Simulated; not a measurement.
C3H10NNb, SMILES `[CH3][Nb]([CH3])([CH3])=[NH]` from Hartree–Fock to CCSD(T)

```xyz
15

C    -1.443   -0.749    1.336
Nb    0.185    0.017    0.149
C     0.805   -1.342   -1.406
C    -0.171    2.016   -0.577
N     1.539    0.143    1.232
H    -1.694   -0.075    2.162
H    -2.332   -0.858    0.697
H    -1.208   -1.727    1.767
H     1.054   -2.331   -1.005
H    -0.016   -1.459   -2.128
H     1.684   -0.973   -1.943
H    -1.028    2.000   -1.265
H     0.696    2.411   -1.117
H    -0.397    2.711    0.238
H     2.325    0.216    1.860
```

The species carries charge 0 and has multiplicity 1. Correlated methods include outer-core shells of Nb, which these sets cover unevenly. Nb takes the def2 core potential. The geometry is a stationary point of PBE0-D4/def2-TZVP. It is one conformer, not always the lowest. Frozen core, restricted reference, the Gaussian-basis code of the program.

```csv
basis,HF (Eh),MP2 corr.
def2-SVP,-230.07871,-0.96498
def2-TZVPP,-230.30010,-1.24275
def2-QZVPP,-230.31329,-1.33579
```

Question: Estimate the CCSD correlation energy and the (T) correction in each basis where they were run (hartree).

Answer: 
| basis | CCSD corr. | (T) |
| --- | --- | --- |
| def2-SVP | -0.99218 | -0.04382 |

Wall times of runs on this molecule (15 atoms): PBE0-D4/def2-SVP single point, 1.7 s; PBE0-D4/def2-TZVPP single point, 4 s; PBE0-D4/def2-QZVPP single point, 13 s; CCSD(T)/def2-SVP single point, 24 s; PBE0-D4/def2-TZVP relaxation, 46 s; PBE0-D4/def2-TZVP vibrational analysis, 7 min. They ran on 4 threads of AMD EPYC 7R43. The hosts were shared, and the program was a development build.
